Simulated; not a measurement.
Reaction (formal exchange of groups at a B–Si bond): `B[SiH](C)Cl` + `COC(F)F` → `BC(F)F` + `CO[SiH](C)Cl`

Program: an electronic-structure code. Geometries: PBE0-D4/def2-TZVP. ΔE: electronic, gas phase. CCSD(T)/CBS is the MP2 limit (def2-TZVPP, def2-QZVPP) plus CCSD(T) − MP2 in def2-TZVPP, frozen cores. Functionals use def2-TZVPP. B3LYP here is the variant with VWN-RPA as its local correlation; programs differ in this. One conformer a species, not always the lowest.

CCSD(T)/CBS gives -123.4 kJ/mol.

**Question.** Another level gave -107.5 kJ/mol. Which?
A. r2SCANh-D4/def2-TZVPP
B. B3LYP/def2-TZVPP
C. HF/def2-TZVPP
D. PBE0/def2-TZVPP

**Answer.** D. PBE0 -107.5, HF/def2-TZVPP -126.3, r2SCANh-D4 -115.0, B3LYP -122.1 kJ/mol.

**Question.** What do rigid-rotor, harmonic-oscillator terms from PBE0-D4/def2-TZVP frequencies (298.15 K, 1 bar) make of the CCSD(T)/CBS value? (Estimate.)

**Answer.** The calculation gave: ΔZPE = -1.8 kJ/mol, ΔH = -124.6 kJ/mol, ΔS = 3 J/(mol·K), ΔG = -125.6 kJ/mol.

Largest T1 diagnostic among the species: 0.011.

Leaving LDA and LC-ωPBE aside and taking each functional with its dispersion term where it has one, the values, not all of them listed here, spread over 23.1 kJ/mol, from BHLYP-D4 to PBE-D4. LDA lies +4.3 kJ/mol from PBE without D4. From PBE to PBE0 (25 % exact exchange), in def2-TZVPP and without D4, ΔE moves by −4.0 kJ/mol.

CCSD(T)/CBS has its own doubt, a few kJ/mol and more with outer-core shells, so smaller differences from it don't rank the levels.

Wall-clock times of runs on species here (7 to 12 atoms): PBE-D4/def2-TZVPP single point (4 runs), 1.2 to 3.5 s each on 2 to 4 threads; PBE0-D4/def2-TZVP vibrational analysis (4 runs), 47 s to 2.7 min each on 2 to 4 threads, plus one NVIDIA H100 GPU for one of the runs. They ran on various AMD EPYC and Arm Neoverse processors (where recorded). Some hosts and some GPUs were shared with other jobs. The program was a development build.
